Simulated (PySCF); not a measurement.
Input for PySCF:
```python
from pyscf import gto, scf, dft
from pyscf.prop import polarizability

mol = gto.Mole()
mol.atom = '''
    Se   -0.00502057    0.00221292    0.44296811
    Cl    1.06308887   -1.32328188   -0.82373569
    Cl    1.81273170    1.45362307    0.41264280
    Cl   -1.04399652    1.31486652   -0.86079653
    Cl   -1.82178292   -1.44963356    0.38595319
'''
mol.basis = '6-31g'
mol.verbose = 4
mol.build()

mf = dft.RKS(mol)
mf.xc = 'camb3lyp'
mf.kernel()
alpha = mf.Polarizability().polarizability()[2, 2]
print('alpha_zz =', alpha)
```

Problem. Give the HOMO-LUMO gap at the level CAMB3LYP/6-31G, polarisability (PySCF).

Solution. 6.01 eV

Problem. What number of basis functions does CAMB3LYP/6-31G, polarisability give?

Solution. 79

Problem. Estimate the total energy that CAMB3LYP/6-31G, polarisability returns for this input.

Solution. -4241.916213 Ha

Problem. Estimate the dipole moment that CAMB3LYP/6-31G, polarisability returns for this input.

Solution. 0.32 D
